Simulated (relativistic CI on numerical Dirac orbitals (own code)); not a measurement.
# Rn⁷⁴⁺: sensitivity of the levels to the model

Base calculation: Dirac-Coulomb-Breit CI, separate exchange-only KLI orbitals for each configuration, model QED (radiative potential, 1s self-energy scaled to tabulated hydrogen-like ionisation energies), unscaled Slater integrals.

CI space (outside the closed core [Ne]): 3s2, 3s 3p, 3p2, 3s 3d, 3d2, 3p 3d, 3p 4s, 3d 4s, 3s 4s, 3s 4p, 3s 4d, 3s 4f, 3s 5s, 3s 5p, 3s 5d, 4s2, 3s 5f, 3s 5g, 3s 6s, 3s 6p, 3s 6d. Levels of other configurations are missing.

Variants: (1) P86 correlation estimate; (2) configuration mixing switched off. Shifts of the energy above 3s2 1S_0, in eV, for the lowest level and the first level of each name with at least 55 % of one term (blank where a level changes its place among those of its configuration and J or its character, or is not in the variant):

| Level | Base | Δ(1) | Δ(2) |
| --- | --- | --- | --- |
| 3s2 1S_0 | 0.00 | 0.00 | 0.00 |
| 3s 3p 3P°_0 | 179.34 | +0.08 | -3.84 |
| 3s 3p 3P°_1 | 199.35 | +0.08 | -3.05 |
| 3p2 3P_0 | 426.44 | +0.16 | -5.82 |
| 3s 3p 3P°_2 | 941.89 | +0.08 | -3.74 |
| 3s 3p 1P°_1 | 987.37 | +0.08 | -1.43 |
| 3p2 3P_1 | 1171.04 | +0.16 | -3.76 |
| 3s 3d 3D_1 | 1200.42 | -0.02 | -4.29 |
| 3s 3d 3D_2 | 1220.95 | +0.02 | -15.98 |
| 3s 3d 3D_3 | 1366.71 | -0.02 | -4.29 |
| 3s 3d 1D_2 | 1387.36 | -0.02 | -7.45 |
| 3p 3d 3F°_2 | 1392.69 | +0.04 | -4.30 |
| 3p2 3P_2 | 1941.61 | +0.16 | -4.54 |
| 3p2 1S_0 | 1965.63 | +0.16 | -1.94 |

At this charge energies of transitions that change n are usually good to better than 1 %, and those within a shell (Δn = 0) to a few per cent.

Ionisation energy from the two ground configurations alone: base 10122.9 eV. The NIST ASD value (theoretical) is 10120 eV.

LS names give the leading component of a level, which can be under half, so a name can repeat, a term be missing and a line seem to break the LS rules.

Cost: 3 timed runs behind this took 1.1 s of wall time each, on one thread (processor not recorded).
